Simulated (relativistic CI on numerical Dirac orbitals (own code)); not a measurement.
Forbidden lines of Lv XLV

Computed by Dirac-Coulomb-Breit CI, KLI orbitals optimised for each configuration, model QED, unscaled Slater integrals (own radial code, finite nucleus).

CI space (outside the closed core [Kr] 4d10 4f14): 5s2 5p6 5d4, 5s2 5p6 5d3 5f, 5s2 5p5 5d5, 5s2 5p6 5d3 5g, 5s2 5p6 5d3 6s, 5s 5p6 5d5, 5s2 5p6 5d2 5f 6s, 5s2 5p6 5d3 6p, 5s 5p6 5d4 5f, 5s2 5p6 5d2 6s 6p, 5s2 5p6 5d2 6s2, 5s2 5p6 5d 5f 6s2, 5s2 5p6 5d 5g 6s2, 5s2 5p6 5d 6s2 6p, 5p6 5d6, 5p5 5d7. Double excitations out of closed p, d and f shells are left out; levels of such configurations are missing from the list, as are those of other unlisted configurations, and high levels can miss mixing partners.

| λ vac (Å) | Lower | Upper | Type | A (s⁻¹) | E lower (cm⁻¹) | E upper (cm⁻¹) |
| --- | --- | --- | --- | --- | --- | --- |
| 166.98 | 5s2 5p6 5d4 5D_1 [2] | 5s2 5p6 5d4 1S_0 [19] | M1 | 2.31e+05 | 372002 | 970867 |
| 200.43 | 5s2 5p6 5d4 5D_2 [4] | 5s2 5p6 5d4 1D_2 [18] | M1 | 3.20e+04 | 420244 | 919162 |
| 219.00 | 5s2 5p6 5d4 5D_1 [2] | 5s2 5p6 5d4 3F_2 [15] | M1 | 3.39e+04 | 372002 | 828628 |
| 221.19 | 5s2 5p6 5d4 3F_3 [5] | 5s2 5p6 5d4 3F_4 [17] | M1 | 3.14e+05 | 428788 | 880883 |
| 221.97 | 5s2 5p6 5d4 3H_4 [8] | 5s2 5p6 5d4 3D_3 [26] | M1 | 1.57e+05 | 782163 | 1232676 |
| 223.72 | 5s2 5p6 5d4 5D_3 [9] | 5s2 5p6 5d4 3D_3 [26] | M1 | 1.42e+05 | 785685 | 1232676 |
| 224.48 | 5s2 5p6 5d4 5D_2 [4] | 5s2 5p6 5d4 3F_2 [16] | M1 | 2.95e+05 | 420244 | 865709 |
| 227.06 | 5s2 5p6 5d4 5D_3 [9] | 5s2 5p6 5d4 3F_2 [25] | M1 | 4.75e+05 | 785685 | 1226091 |
| 228.87 | 5s2 5p6 5d4 3F_3 [5] | 5s2 5p6 5d4 3F_2 [16] | M1 | 8.54e+05 | 428788 | 865709 |
| 233.48 | 5s2 5p6 5d4 5D_2 [6] | 5s2 5p6 5d4 3D_1 [22] | M1 | 1.22e+06 | 768690 | 1196996 |
| 234.34 | 5s2 5p6 5d4 5D_0 [7] | 5s2 5p6 5d4 3D_1 [22] | M1 | 1.08e+06 | 770267 | 1196996 |
| 236.16 | 5s2 5p6 5d4 3H_4 [8] | 5s2 5p6 5d4 3G_5 [23] | M1 | 2.19e+05 | 782163 | 1205596 |
| 241.53 | 5s2 5p6 5d4 5D_2 [6] | 5s2 5p6 5d4 3F_3 [21] | M1 | 1.44e+06 | 768690 | 1182712 |
| 241.54 | 5s2 5p6 5d4 3D_1 [12] | 5s2 5p6 5d4 3F_2 [25] | M1 | 1.98e+05 | 812074 | 1226091 |
| 242.03 | 5s2 5p6 5d4 3F_3 [13] | 5s2 5p6 5d4 3D_3 [26] | M1 | 5.64e+05 | 819504 | 1232676 |
| 244.02 | 5s2 5p6 5d4 3H_5 [10] | 5s2 5p6 5d4 3H_6 [24] | M1 | 5.65e+05 | 799024 | 1208824 |
| 244.66 | 5s2 5p6 5d4 3F_4 [3] | 5s2 5p6 5d4 3F_3 [13] | M1 | 5.31e+05 | 410768 | 819504 |
| 244.87 | 5s2 5p6 5d4 5D_2 [4] | 5s2 5p6 5d4 3F_2 [15] | M1 | 3.03e+05 | 420244 | 828628 |
| 245.71 | 5s2 5p6 5d4 3G_4 [14] | 5s2 5p6 5d4 3D_3 [26] | M1 | 1.98e+05 | 825690 | 1232676 |
| 245.95 | 5s2 5p6 5d4 3F_3 [13] | 5s2 5p6 5d4 3F_2 [25] | M1 | 5.76e+05 | 819504 | 1226091 |
| 245.96 | 5s2 5p6 5d4 3H_5 [10] | 5s2 5p6 5d4 3G_5 [23] | M1 | 3.37e+05 | 799024 | 1205596 |
| 247.50 | 5s2 5p6 5d4 3F_2 [15] | 5s2 5p6 5d4 3D_3 [26] | M1 | 2.50e+05 | 828628 | 1232676 |
| 250.94 | 5s2 5p6 5d4 3H_4 [8] | 5s2 5p6 5d4 5D_4 [20] | M1 | 1.59e+06 | 782163 | 1180670 |
| 251.01 | 5s2 5p6 5d4 1I_6 [11] | 5s2 5p6 5d4 3H_6 [24] | M1 | 4.82e+05 | 810426 | 1208824 |
| 251.09 | 5s2 5p6 5d4 5D_1 [2] | 5s2 5p6 5d4 5D_0 [7] | M1 | 2.51e+06 | 372002 | 770267 |
| 251.60 | 5s2 5p6 5d4 3F_2 [15] | 5s2 5p6 5d4 3F_2 [25] | M1 | 5.28e+05 | 828628 | 1226091 |
| 251.87 | 5s2 5p6 5d4 5D_3 [9] | 5s2 5p6 5d4 3F_3 [21] | M1 | 8.47e+05 | 785685 | 1182712 |
| 251.95 | 5s2 5p6 5d4 3F_3 [5] | 5s2 5p6 5d4 3G_4 [14] | M1 | 2.21e+05 | 428788 | 825690 |
| 252.09 | 5s2 5p6 5d4 5D_1 [2] | 5s2 5p6 5d4 5D_2 [6] | M1 | 1.59e+06 | 372002 | 768690 |
| 253.06 | 5s2 5p6 5d4 1I_6 [11] | 5s2 5p6 5d4 3G_5 [23] | M1 | 2.42e+05 | 810426 | 1205596 |
| 253.17 | 5s2 5p6 5d4 5D_3 [9] | 5s2 5p6 5d4 5D_4 [20] | M1 | 5.25e+05 | 785685 | 1180670 |
| 255.21 | 5s2 5p6 5d4 5D_2 [4] | 5s2 5p6 5d4 3D_1 [12] | M1 | 1.03e+06 | 420244 | 812074 |
| 255.94 | 5s2 5p6 5d4 3F_3 [5] | 5s2 5p6 5d4 3F_3 [13] | M1 | 1.67e+05 | 428788 | 819504 |
| 257.56 | 5s2 5p6 5d4 3F_4 [3] | 5s2 5p6 5d4 3H_5 [10] | M1 | 5.66e+05 | 410768 | 799024 |
| 259.79 | 5s2 5p6 5d4 3D_1 [12] | 5s2 5p6 5d4 3D_1 [22] | M1 | 5.94e+05 | 812074 | 1196996 |
| 262.02 | 5s2 5p6 5d4 3H_5 [10] | 5s2 5p6 5d4 5D_4 [20] | M1 | 9.87e+04 | 799024 | 1180670 |
| 263.22 | 5s2 5p6 5d4 3G_4 [14] | 5s2 5p6 5d4 3G_5 [23] | M1 | 4.79e+05 | 825690 | 1205596 |
| 268.82 | 5s2 5p6 5d4 3P_0 [1] | 5s2 5p6 5d4 5D_1 [2] | M1 | 1.18e+06 | 0 | 372002 |
| 269.26 | 5s2 5p6 5d4 3F_4 [3] | 5s2 5p6 5d4 3H_4 [8] | M1 | 1.06e+06 | 410768 | 782163 |
| 273.64 | 5s2 5p6 5d4 5D_2 [4] | 5s2 5p6 5d4 5D_3 [9] | M1 | 4.81e+05 | 420244 | 785685 |
| 277.48 | 5s2 5p6 5d4 3F_2 [16] | 5s2 5p6 5d4 3F_2 [25] | M1 | 7.01e+04 | 865709 | 1226091 |
| 280.10 | 5s2 5p6 5d4 3G_4 [14] | 5s2 5p6 5d4 3F_3 [21] | M1 | 9.89e+04 | 825690 | 1182712 |
| 280.19 | 5s2 5p6 5d4 3F_3 [5] | 5s2 5p6 5d4 5D_3 [9] | M1 | 6.89e+05 | 428788 | 785685 |
| 282.99 | 5s2 5p6 5d4 3F_3 [5] | 5s2 5p6 5d4 3H_4 [8] | M1 | 1.22e+05 | 428788 | 782163 |
| 286.99 | 5s2 5p6 5d4 5D_2 [4] | 5s2 5p6 5d4 5D_2 [6] | M1 | 3.06e+05 | 420244 | 768690 |

Terms are leading LS components. Brackets give the number of a level in order of energy, since labels repeat. The list gives strong lines, with weight on those to low levels, among the lowest 200 of 2053 levels, so that lines to higher ones, which can be the strongest, are missing. Levels whose partners in the same complex of configurations lie outside the list can be far off, and so can their lines. Rates are taken at the computed energies, electric ones in the length gauge.

At this charge energies of transitions that change n are usually good to better than 1 %, and those within a shell (Δn = 0) to a few per cent.

LS names give the leading component of a level, which can be under half, so a name can repeat, a term be missing and a line seem to break the LS rules.

Time and hardware: the calculation behind this took 2.5 s of wall time on one thread of Intel Xeon Platinum 8488C (Sapphire Rapids). The host was shared, so the time is rough.
